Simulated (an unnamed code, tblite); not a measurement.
Cost and result up the ladder for [Al(NMe2)H3]- (C₂H₉AlN⁻) (13 atoms). The state is a singlet with charge -1. Geometry: PBE-D4/def2-SVPD.

```tsv
atom	x (Å)	y (Å)	z (Å)
Al1	0.642	-1.646	0.148
N2	-0.151	0.049	-0.213
C3	0.627	1.141	-0.719
C4	-1.305	0.496	0.509
H5	0.030	1.808	-1.402
H6	1.496	0.766	-1.298
H7	1.034	1.825	0.084
H8	-1.904	-0.369	0.863
H9	-1.062	1.124	1.418
H10	-1.981	1.138	-0.122
H11	1.656	-1.970	-1.114
H12	-0.598	-2.728	0.285
H13	1.513	-1.635	1.561
```

The unnamed code on 4 threads of Arm Neoverse V2 on a shared host; xTB runs through tblite on one thread. Times are rough, summed over both states, and most runs start from the orbitals of an earlier one. PBE0-D4/def2-TZVPD serves as the yardstick here, not as an exact answer. The other state is a triplet.

The xTB rows come from tblite.

xTB has no spin-polarisation term.

```
                           level  functions  wall time  vertical triplet (eV)  difference from PBE0-D4/def2-TZVPD (eV)                                               remarks
                        GFN1-xTB         39          –                   5.92                                     2.40                                                     –
                        GFN2-xTB         30          –                   7.14                                     3.62                                                     –
               PBE-D4/def2-TZVPD        235        9 s                   3.33                                    -0.19  HOMO above zero (singlet), HOMO above zero (triplet)
PBE0-D4/def2-TZVPD (with forces)        235       12 s                   3.52                                     0.00                             HOMO above zero (triplet)
            r2SCAN-D4/def2-TZVPD        235       14 s                   3.43                                    -0.09                             HOMO above zero (triplet)
```
